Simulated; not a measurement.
Question: The rutherfordium ion Rf4+, [Rn] 5f14. Calculated with a radial shooting solver on a logarithmic mesh with Libxc functionals: non-relativistic Kohn-Sham, r2SCAN, spin-polarised, spherical densities, point nucleus; meta-GGA in the generalised Kohn-Sham scheme. Every spin shell is full or empty, so the densities are truly spherical. Functionals are evaluated on that one density, not self-consistently. Rank these orbital-free kinetic functionals by their error against the exact value of the orbitals, and give that value: Thomas-Fermi, von Weizsacker, TF + vW/9, TF + vW/5, LC94, APBEK, revAPBEK, Pearson, LKT, DePristo-Kress, Ernzerhof.

Answer: Exact: 34333.5 hartree. From best to worst, with 100 (|E| - |E exact|)/|E exact| (equal figures are ties): LC94 +0.05, APBEK +0.06, revAPBEK +0.18, DePristo-Kress -0.19, Ernzerhof -0.44, TF + vW/9 -0.62, Pearson -0.75, TF + vW/5 +2.26, Thomas-Fermi -4.22, LKT +14.44, von Weizsacker -67.59.

The run behind this took 0.23 s of wall time on one thread (processor not recorded).
